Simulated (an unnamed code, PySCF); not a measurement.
Members of the series Al-XY, Y = methyl; each row names its spin state. Gas-phase values, no solvent. One relaxed conformer stands for each flexible species; it need not be the lowest. Strings in code marks are SMILES.

Quantity: adiabatic spin-state energy, in kJ/mol. Levels without diffuse functions put anions too high.

Level 1: PBE-D3(BJ)/def2-TZVPD // PBE0-D3(BJ)/def2-TZVPD (PySCF)
Level 2: PBE/aug-cc-pVTZ // PBE0-D3(BJ)/def2-TZVPD (unnamed code)
Level 3: B3LYP/3-21G // PBE0-D3(BJ)/def2-TZVPD (PySCF)
Level 4: SVWN5/6-31G* // PBE0-D3(BJ)/def2-TZVPD (PySCF)

| species | level 1 | level 2 | level 3 | level 4 |
|---|---|---|---|---|
| `[CH3][Al-][C]#N`: multiplicity 3 minus multiplicity 1 | 80.9 | 75.4 | [?] | [?] |
| `[C-]#[N+][Al-][CH3]`: multiplicity 3 minus multiplicity 1 | 104.9 | 97.3 | 119.7 | [?] |
| `[CH3][Al-][Cl]`: multiplicity 3 minus multiplicity 1 | [?] | 111.0 | 143.8 | [?] |
| `[CH3][Al-][OH]`: multiplicity 3 minus multiplicity 1 | 125.4 | 100.1 | 140.5 | 129.9 |
| `[CH3][Al-][F]`: multiplicity 3 minus multiplicity 1 | 129.8 | 105.1 | [?] | [?] |
| `[CH3][Al-][CH]=O`: multiplicity 3 minus multiplicity 1 | 36.04 | 33.28 | 50.1 | 36.96 |
| `[CH3][Al-][CH3]`: multiplicity 3 minus multiplicity 1 | [?] | 68.1 | 90.1 | 83.2 |
| `[CH3][Al-][SiH3]`: multiplicity 3 minus multiplicity 1 | 61.2 | 55.9 | 76.4 | 66.4 |

Complete the blanks.


- `[CH3][Al-][C]#N`: multiplicity 3 minus multiplicity 1, level 3: 92.5
- `[CH3][Al-][C]#N`: multiplicity 3 minus multiplicity 1, level 4: 82.4
- `[C-]#[N+][Al-][CH3]`: multiplicity 3 minus multiplicity 1, level 4: 110.5
- `[CH3][Al-][Cl]`: multiplicity 3 minus multiplicity 1, level 1: 123.7
- `[CH3][Al-][Cl]`: multiplicity 3 minus multiplicity 1, level 4: 131.7
- `[CH3][Al-][F]`: multiplicity 3 minus multiplicity 1, level 3: 150.4
- `[CH3][Al-][F]`: multiplicity 3 minus multiplicity 1, level 4: 138.6
- `[CH3][Al-][CH3]`: multiplicity 3 minus multiplicity 1, level 1: 89.1
